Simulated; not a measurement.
## Which method gave which barrier?

Saddle point of C$_{2}$H$_{7}$BFN, singlet (C₂H₇BFN ([CH3][N]([CH3])[BH][F]) → C₂H₅BFN ([CH3][N]1[CH2][B]1[F]) + H₂; bonds formed: B1–C5, H2–H6; bonds broken: B1–H2, C5–H6), PBE0-D4/def2-TZVP structure:

| atom | x (Å) | y (Å) | z (Å) |
| --- | --- | --- | --- |
| B1 | -0.6209 | -0.1131 | -1.0281 |
| H2 | -0.4313 | -1.4135 | -0.8551 |
| N3 | -0.3636 | 0.5544 | 0.2350 |
| C4 | -0.1699 | -0.0450 | 1.5296 |
| C5 | 0.7350 | 0.6909 | -0.6603 |
| H6 | 0.2754 | -1.0164 | -1.3521 |
| F7 | -1.5800 | 0.0922 | -1.9621 |
| H8 | 0.2110 | 0.6998 | 2.2339 |
| H9 | -1.1249 | -0.4145 | 1.9077 |
| H10 | 0.5450 | -0.8828 | 1.5130 |
| H11 | 0.8487 | 1.6508 | -1.1575 |
| H12 | 1.6755 | 0.1971 | -0.4043 |

Program: an electronic-structure code. Basis: def2-TZVPP, with def2-QZVPP for the basis limit. Cores are frozen in the correlated methods. Extrapolation: Hartree–Fock as exp(−7.88 √X), correlation as X^−2.97. Four methods, as single points on the PBE0-D4 structures, gave these electronic barriers from the start structure: 279.4, 317.6, 368.5, 421.7 kJ/mol.

**Question.** The methods were, in alphabetical order, BHLYP-D4, HF, PBE0-D4, SPW92. Which gave which? (Judge from chemistry; the calculation decides.)

**Answer.** The calculation gives: SPW92 279.4; PBE0-D4 317.6; BHLYP-D4 368.5; HF 421.7 kJ/mol. For comparison, CCSD(T) at an estimated basis limit (MP2 extrapolated from triple and quadruple zeta, plus CCSD(T) − MP2 in triple zeta) gives 344.3 kJ/mol.

No T1 diagnostic of these runs exceeds 0.013.

Labels in which every atom is bracketed show which atoms are joined, not bond orders.

For scale, one of the runs: CCSD(T)/def2-TZVPP, 253 basis functions, launched by `dft run in.yaml --threads 4 --pin off --events-out ev --progress --plain --max-ram 9574MiB`. The run took 2.9 min on 4 CPU threads of an Arm Neoverse V1 (shared host), with 6 GiB of host memory at its peak.
